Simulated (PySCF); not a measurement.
Here is a job for PySCF.
```python
from pyscf import gto, scf, dft

mol = gto.Mole()
mol.atom = '''
    Ge    0.00153259   -0.00969248    1.22657057
    I     1.01567043   -1.73555606   -0.38529276
    I    -1.01659577    1.74140812   -0.35527815
'''
mol.basis = 'def2-svp'
mol.ecp = {'I': 'def2-svp'}
mol.verbose = 4
mol.build()

mf = dft.RKS(mol)
mf.xc = 'm062x'
mf.kernel()
mf.analyze()
```

Problem. What is the computed HOMO-LUMO gap (M062X/def2-SVP (PySCF))?

Solution. 5.75 eV

Problem. Estimate the number of basis functions that M062X/def2-SVP returns for this input.

Solution. 84

Problem. What is the computed dipole moment (M062X/def2-SVP)?

Solution. 1.65 D

Problem. Predict the HOMO energy from M062X/def2-SVP.

Solution. -8.29 eV
